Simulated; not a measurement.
Reactions of CH$_{6}$OSeSi (`C[SiH](O)[SeH]`).

Isolated molecules relaxed with PBE0-D4/def2-TZVP; ΔE leaves out vibrations. CCSD(T)/CBS adds triple-zeta CCSD(T) − MP2 to the extrapolated MP2 energy (def2 sets, frozen cores). This one scheme is used for every species, atoms too. For atomizations the MP2-based limit and the directly extrapolated one differ by several kJ/mol either way, and by 10 to 25 for some Ge, Se and Sn compounds, so smaller differences from it don't rank the levels. Functionals use def2-TZVPP. No spin–orbit coupling; open shells (•) take unrestricted orbitals. Spin–orbit coupling would lower the free atoms: a little for C, O, Si; clearly for Se. Bonds to Se are less sure, by a few kJ/mol each and by 10 to 20 or more in all where they break to atoms, as the def2 sets lack core-valence functions. Scalar relativity is left out up to krypton. Each species was taken in one conformer, which may not be the lowest.

| reaction | r2SCAN-D4 (kcal/mol) | CCSD(T)/CBS(def2) (kcal/mol) |
| --- | --- | --- |
| `C[SiH](O)[SeH]` → `O[SiH]` + `C[SeH]` | 80.0 | 75.6 |
| `C[SiH](O)[SeH]` + `O[SiH3]` → `C[SiH](O)O[SiH3]` + H₂Se | -13.2 | -13.6 |
| `C[SiH](O)[SeH]` + SiH₄ → `C[SiH]([SiH3])[SeH]` + H₂O | 24.5 | 23.9 |
| `C[SiH](O)[SeH]` → C• + 6 H• + O• + Se• + Si• | 838.5 | 840.7 |
| `C[SiH](O)[SeH]` + `O[SiH2]O` → `C[SiH](O)[SiH](O)O` + H₂Se | 22.4 | 23.3 |
| `C[SiH](O)[SeH]` + H₂ → `O[SiH2][SeH]` + CH₄ | -2.4 | -2.8 |
| `C[SiH](O)[SeH]` + `O[SiH2]O` → `C[SiH](O)O[SiH2]O` + H₂Se | -13.8 | -13.8 |
| `C[SiH](O)[SeH]` → `[CH2]` (triplet) + `O[SiH2][SeH]` | 112.7 | 117.4 |
| `C[SiH](O)[SeH]` + H–F → `C[SiH](F)[SeH]` + H₂O | -9.5 | -9.2 |
| `C[SiH](O)[SeH]` + `NC[SiH3]` → `NC([SiH3])[SeH]` + `C[SiH2]O` | 29.8 | 28.9 |

Largest T1 diagnostic: 0.016, for `O[SiH]`.

Wall times of runs on species here (2 to 14 atoms): PBE0-D4/def2-TZVPP single point (21 runs), 0.05 to 4.9 s each on 2 to 4 threads, plus one NVIDIA H100 GPU for 2 of the runs; PBE0-D4/def2-TZVP vibrational analysis (17 runs), 0.15 s to 3.4 min each on 2 to 4 threads. They ran on various AMD EPYC, Arm Neoverse and Intel Xeon processors (where recorded). Some hosts and some GPUs were shared with other jobs. The program was a development build.
